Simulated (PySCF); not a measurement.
The PySCF input:
```python
from pyscf import gto, scf

mol = gto.M(
    atom='''
C     0.00264829   -0.06828774   -0.33519194
C    -0.00792577    0.20437077    1.00315867
F     1.10369101   -0.18963354   -1.05085347
F    -2.17670847   -0.41166854   -1.78061884
N    -0.01689762    0.43571527    2.13871848
''',
    basis='6-31g',
    spin=1,
    verbose=4,
)

mf = scf.UHF(mol)
mf.kernel()
mf.analyze()
```

### Question
What does this run give for the <S^2>, total energy?

### Answer

| Property | Value |
|---|---|
| <S^2> | 1.214 |
| total energy | -328.6151 Eh |

The molecule is the radical F2C–CN with one C–F bond stretched to twice its length, not at its equilibrium structure. The <S^2> is well above that of a pure doublet, so the UHF state is strongly spin-contaminated. These values belong to the state on which the SCF converged, which isn't shown to be the lowest.
